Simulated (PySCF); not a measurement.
States of one metal complex from SC-NEVPT2 in the d shell, PySCF, above the ground state:

```csv
2S+1,degeneracy,energy / cm⁻¹,f (electric dipole)
2,1,0,–
2,1,1108,0
2,2,10006,1.9e-03
2,1,13176,6.4e-03
```

Task: Which of these complexes, all computed at model or optimised geometries, gave the data?
A. [MoF6]- (d1, octahedral)
B. NbCl4 (d1, tetrahedral)
C. [Cu(NCH)6]2+ (d9, octahedral)
D. [TiCl5]2- (d1, trigonal bipyramidal)

Result: B. NbCl4 (d1, tetrahedral) has 2A1 (from 2E), then 2B1 (from 2E) at 1108, 2E (from 2T2) at 10006 cm⁻¹ (NEVPT2). The others: [MoF6]- (d1, octahedral) has 2T2g, then 2Eg at 36681 cm⁻¹ (NEVPT2); [TiCl5]2- (d1, trigonal bipyramidal) has 2A'', then 2A'' at 494, 2A' at 4029 cm⁻¹ (NEVPT2); [Cu(NCH)6]2+ (d9, octahedral) has 2Eg, then 2T2g at 7840 cm⁻¹ (NEVPT2).

The d shell alone is too small an active space for NbCl4 (an active orbital has only 0.64 squared overlap with the free ion's shell): its levels, fitted parameters, g values and moments show what this model gives and aren't sound predictions.

The d shell alone is too small an active space for [MoF6]- (an active orbital has only 0.63 squared overlap with the free ion's shell): its levels, fitted parameters, g values and moments show what this model gives and aren't sound predictions.

On NbCl4: No frequencies were computed for the optimised geometry. Charge-transfer states lie outside this active space and may come lower than some of these levels. NEVPT2 on the d shell alone tends to put d–d bands too high for such charged or covalently bound ions.

Cost: 4 timed runs behind this (inputs of 5 to 19 atoms) needed 5.4 to 39 s of wall time each, on one thread of various AMD EPYC and Arm Neoverse processors. The hosts were shared with other jobs.
